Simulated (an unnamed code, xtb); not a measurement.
## Relative energy of two isomers of C4H5FOSi

Structure I is `Fc1ccc([SiH3])o1`, a singlet and structure II is `Fc1cocc1[SiH3]`, a singlet. Both are isolated molecules in the gas phase, relaxed with r2SCAN-D4/def2-SVP.

I (Å):

```xyz
12

C    -1.2637    1.7248   -0.0525
C    -0.6161    0.5564    0.2300
C    -1.3816   -0.4388   -0.4566
C    -2.4239    0.1921   -1.0966
F    -1.0216    2.9624    0.3014
O    -2.3317    1.5546   -0.8295
Si   -3.8206   -0.4132   -2.1689
H     0.2759    0.4365    0.8400
H    -1.1842   -1.5104   -0.4766
H    -5.1479   -0.0966   -1.5624
H    -3.6538   -1.8912   -2.2776
H    -3.7688    0.2040   -3.5276
```

II (Å):

```xyz
12

C    -1.6771    0.5263    0.2043
C    -0.3289    0.3247    0.1094
C    -1.2109   -0.1130   -1.8497
C    -2.2815    0.2474   -1.0644
F    -2.3421    0.9177    1.2870
O    -0.0477   -0.0703   -1.1632
Si   -4.0821    0.3480   -1.5359
H     0.5019    0.4126    0.8033
H    -1.1323   -0.4169   -2.8920
H    -4.6034    1.7334   -1.3453
H    -4.9010   -0.5817   -0.7039
H    -4.2041   -0.0348   -2.9731
```

Energies in hartree; the thermal terms are from GFN2-xTB frequencies at re-optimised GFN2-xTB minima (ideal gas, soft modes damped towards free rotors, one conformer each, 298.15 K, 1 atm) and include the zero-point energy:

```
                              I           II
E, CCSD(T)/def2-SVP  −618.287102  −618.284044
    E, MP2/def2-SVP  −618.208006  −618.204597
  E, MP2/def2-TZVPP  −618.944395  −618.940489
  zero-point energy     0.074281     0.074240
       H(298 K) − E     0.082640     0.082560
       G(298 K) − E     0.042226     0.042251
```

Task: Correct the CCSD(T) difference for the basis set by the MP2 change, then work out ΔE, ΔE₀, ΔH and ΔG for I → II in kcal/mol (1 Eh = 627.51 kcal/mol) and the equilibrium ratio [II]/[I].

Result: 1. Differences II − I: CCSD(T) +0.003058, MP2 in the small set +0.003409, MP2 in the large set +0.003906 Eh.
2. ΔE = +0.003058 + (+0.003906 − (+0.003409)) = +0.003555 Eh = +2.23 kcal/mol.
3. ΔE₀ = ΔE + ΔZPE = +0.003555 + (−0.000041) Eh = +2.21 kcal/mol.
4. ΔH = ΔE + (−0.000080) Eh = +2.18 kcal/mol.
5. ΔG = ΔE + (+0.000025) Eh = +2.25 kcal/mol, so ΔS = (ΔH − ΔG)/T = −0.9 J/(mol K).
6. kT = 0.9442 mEh, so K = [II]/[I] = exp(−ΔG/kT) = exp(−3.79) ≈ 0.023.

Structure I is favoured at this temperature. An error of 1 kcal/mol in ΔG would change K by a factor of 5.4. Mirror images and further conformers aren't counted.

As drawn, both hold the same kinds of bond in the same numbers.

Other levels gave ΔE = +1.3 (GFN2-xTB); +3.8 (HF/STO-3G, GFN2-xTB geometries); +2.2 (r2SCAN-D4/def2-SVP//GFN2-xTB); +2.6 (r2SCAN-D4/def2-SVP); +2.7 (HF/def2-SVP); +2.1 (MP2/def2-SVP); +1.9 (CCSD(T)/def2-SVP) kcal/mol. The correlated steps freeze 11 core orbitals. Programs: unnamed code, xtb 6.7.1.

Wall time of the runs with 12 atoms in the input: unnamed code (10 runs), 0.26 to 33 s each. They ran on 2 threads of Arm Neoverse V2. The times give a sense of scale. The hosts were shared, and the unnamed code was a development build.
